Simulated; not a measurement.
`FC(F)=C(F)C(F)(F)F` + `[OH][SnH]([F])[F]` → `[F][SnH]([F])[O]C(F)(F)F` + `FC=C(F)F`  (substitution at a C–C bond)

Gas-phase electronic energies from the program, PBE0-D4/def2-TZVP geometries. CBS: MP2 limit from def2 TZ/QZ plus the TZ coupled-cluster correction, frozen cores. Functionals use def2-TZVPP. Elements past krypton have def2 core potentials. For Sn outer-core shells are correlated without core-valence functions, which leaves a few kJ/mol of doubt a bond. Each species was taken in one conformer, which may not be the lowest.

```csv
species,ωB97X-V energy (Eh)
`FC(F)=C(F)C(F)(F)F`,-713.41574
`[OH][SnH]([F])[F]`,-490.50796
`[F][SnH]([F])[O]C(F)(F)F`,-827.60257
`FC=C(F)F`,-376.32993
```

Problem. Work out ΔE.

Solution. ΔE = (-827.60257) + (-376.32993) − (-713.41574) − (-490.50796) = -0.00880 Eh = -0.24 eV. CCSD(T)/CBS gives -0.21 eV.

Largest T1 diagnostic among the species: 0.015.

In def2-TZVPP, CCSD(T) changes the Hartree–Fock value by +0.20 eV (the triples alone add +0.03 eV) and MP2 changes it by +0.25 eV. From PBE to PBE0 (25 % exact exchange), in def2-TZVPP and without D4, ΔE moves by −0.07 eV.

Wall-clock times of runs on species here: PBE0-D4/def2-TZVP vibrational analysis (3 runs), 42 to 77 s each. They ran on 2 threads of AMD EPYC 7R13 (where recorded), plus one NVIDIA H100 GPU for one of the runs. Some shared hosts and GPUs; development build.
